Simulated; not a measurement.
Spin polarisation of the 7s1 shell in the radium ion Ra+. Start: [Rn] 7s(up 0.5, down 0.5); electrons of 7s are moved from spin down to spin up, other shells keep equal spins. Calculated with a radial shooting solver on a logarithmic mesh with Libxc functionals: non-relativistic Kohn-Sham, LDA (Slater exchange, Perdew-Wang correlation), spin-polarised, spherical densities, point nucleus.

moment (Bohr magnetons)  E - E(0) (eV)  e(7s up) (eV)  e(7s down) (eV)  6p down minus up (eV)  6s down minus up (eV)
0                                0.000         -7.191           -7.191                  0.000                  0.000
0.25                            -0.008         -7.255           -7.120                  0.024                  0.015
0.5                             -0.034         -7.312           -7.039                  0.047                  0.030
0.75                            -0.077         -7.363           -6.948                  0.071                  0.045
1                               -0.138         -7.408           -6.831                  0.095                  0.060

At moment 1 the spin-polarisation energy is -0.138 eV and the 7s exchange splitting 0.577 eV, that is 0.577 eV per Bohr magneton; E = -I m^2/4 would give I = 0.552 eV.

Run times: 5 timed runs behind this needed 0.19 to 0.2 s of wall time each (median 0.2 s), on one thread (processor not recorded).
